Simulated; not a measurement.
All-electron atom: Ag4+ in [Kr] 4d6 5p1 (not the ground configuration).

All-electron calculation, Dirac Kohn-Sham, BLYP, spin-unpolarised, spherical densities, point nucleus; open shells fill j = l - 1/2 first. Program: a radial shooting solver on a logarithmic mesh with Libxc functionals.

Energy parts (Ry):
part                        energy
total                 -10625.16097
kinetic                11121.57310
electron-nucleus      -25566.40653
Hartree                 4115.10876
exchange-correlation    -295.43630

Orbitals (lengths in bohr, moments of r in powers of bohr; r(max) is where P^2 peaks):
| orbital | occ. | eigenvalue (Ry) | <r> | <r^2> | <r^4> | r(max) |
|---|---|---|---|---|---|---|
| 1s1/2 | 2 | -1865.793 | 0.03111 | 0.001308 | 4.450e-06 | 0.02015 |
| 2s1/2 | 2 | -278.8135 | 0.1345 | 0.02140 | 0.0007899 | 0.1141 |
| 2p1/2 | 2 | -259.4621 | 0.1141 | 0.01599 | 0.0005144 | 0.08817 |
| 2p3/2 | 4 | -246.5702 | 0.1192 | 0.01732 | 0.0005930 | 0.09243 |
| 3s1/2 | 2 | -55.02682 | 0.3683 | 0.1553 | 0.03699 | 0.3327 |
| 3p1/2 | 2 | -47.33356 | 0.3599 | 0.1507 | 0.03662 | 0.3191 |
| 3p3/2 | 4 | -45.05628 | 0.3708 | 0.1597 | 0.04102 | 0.3290 |
| 3d3/2 | 4 | -31.43813 | 0.3435 | 0.1407 | 0.03708 | 0.2719 |
| 3d5/2 | 6 | -30.97907 | 0.3470 | 0.1434 | 0.03844 | 0.2747 |
| 4s1/2 | 2 | -11.58834 | 0.8952 | 0.9057 | 1.214 | 0.8172 |
| 4p1/2 | 2 | -9.11227 | 0.9496 | 1.028 | 1.616 | 0.8507 |
| 4p3/2 | 4 | -8.71089 | 0.9766 | 1.087 | 1.806 | 0.8742 |
| 4d3/2 | 4 | -4.83502 | 1.165 | 1.585 | 4.251 | 0.9787 |
| 4d5/2 | 2 | -4.77875 | 1.176 | 1.614 | 4.405 | 0.9873 |
| 4f5/2 | 0 | -1.52277 | 2.554 | 7.806 | 109.5 | 2.144 |
| 4f7/2 | 0 | -1.52176 | 2.558 | 7.826 | 109.9 | 2.148 |
| 5s1/2 | 0 | -3.37579 | 2.134 | 5.085 | 36.80 | 1.963 |
| 5p1/2 | 1 | -2.73902 | 2.388 | 6.378 | 58.37 | 2.185 |
| 5p3/2 | 0 | -2.67359 | 2.441 | 6.665 | 63.57 | 2.239 |
| 5d3/2 | 0 | -1.77259 | 3.149 | 11.14 | 178.5 | 2.910 |
| 5d5/2 | 0 | -1.76367 | 3.166 | 11.26 | 182.1 | 2.929 |
| 6p1/2 | 0 | -1.34588 | 4.558 | 23.20 | 734.5 | 4.518 |
| 6p3/2 | 0 | -1.32254 | 4.632 | 23.96 | 782.8 | 4.598 |

The highest occupied level is 5p1/2 at -37.266 eV. The configuration is held as typed, so some empty levels lie below it. Summed over all electrons, <r^2> = 26.98 bohr^2, which gives a Langevin (diamagnetic) susceptibility term of -21.4 x 10^-6 cm^3/mol.

The calculation behind this took 0.15 s of wall time on one thread (processor not recorded).
